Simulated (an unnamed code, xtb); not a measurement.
System: SiH, net charge 0, doublet state. SMILES: [SiH]

Atoms: Si1, H2. Bonds: Si1-H2.

Optimised bond lengths (Å) and angles (degrees) at several levels: GFN-FF with xtb; HF/def2-TZVP with the unnamed code; SVWN5/def2-TZVP with the unnamed code; r2SCAN/def2-TZVP with the unnamed code; B3LYP-D3(BJ)/def2-TZVP with the unnamed code; PBE0/def2-TZVP with the unnamed code; wB97X-V/def2-TZVP with the unnamed code.

```tsv
coordinate	GFN-FF	HF/def2-TZVP	SVWN5/def2-TZVP	r2SCAN/def2-TZVP	B3LYP-D3(BJ)/def2-TZVP	PBE0/def2-TZVP	wB97X-V/def2-TZVP
Si1-H2	1.451	1.514	1.545	1.530	1.530	1.532	1.526
```
